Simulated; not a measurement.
The rutherfordium ion Rf+ inside a hard spherical wall (all orbitals vanish at R), configuration held at [Rn] 5f14 6d1 7s2 and not refilled when levels cross. Calculated with a radial shooting solver on a logarithmic mesh with Libxc functionals: scalar-relativistic Kohn-Sham, r2SCAN, spin-polarised, spherical densities, finite nucleus; open shells are filled with parallel spins first (spin-orbit coupling, left out, can overturn this in heavy ions); meta-GGA in the generalised Kohn-Sham scheme; Fermi nuclear charge, rms radius 5.95 fm (estimated from 0.836 A^(1/3) + 0.57 fm). Eigenvalues in eV for spin up, with the zero of energy where the potential of the charges vanishes at infinity; a dash marks a level that is unbound or too diffuse for the functional's potential to be trusted. A positive occupied level is held by the wall or, in an anion where self-interaction has pushed it up, behind a barrier. The pressure on the wall is -dE/dV.

R (bohr)  E (hartree)  kinetic (hartree)    e(6p)    e(5f)    e(7s)   e(6d)  e(7p, empty)  e(7d, empty)  pressure (GPa)
free      -38465.4239          48113.720  -43.023  -26.462  -12.865  -9.670        -6.242             -               0
20        -38465.4239          48113.720  -43.023  -26.462  -12.865  -9.670        -6.242             -        < 0.0001
15        -38465.4239          48113.720  -43.023  -26.462  -12.865  -9.670        -6.242             -        < 0.0001
12        -38465.4239          48113.720  -43.023  -26.462  -12.865  -9.670        -6.239        -1.202        < 0.0001
10        -38465.4238          48113.721  -43.019  -26.457  -12.862  -9.666        -6.211        -0.527         0.00214
8         -38465.4225          48113.738  -42.953  -26.389  -12.809  -9.608        -5.985         1.247          0.0779
6         -38465.3959          48113.965  -42.291  -25.691  -12.154  -8.985        -4.241         6.957            2.60
5         -38465.3084          48114.520  -41.107  -24.411  -10.544  -7.719        -0.751        14.794            15.1
3.5       -38464.3959          48119.064  -35.775  -18.339    1.879  -0.202        21.148        51.180             312
3         -38463.0317          48125.475  -30.561  -12.486   16.987   7.939        44.191        83.588            1120
2.5       -38459.1263          48142.871  -18.448   -0.069   52.768  26.498        93.497        147.17            4920

Cost: 11 timed runs behind this took 0.42 to 0.47 s of wall time each (median 0.45 s), on one thread (processor not recorded).
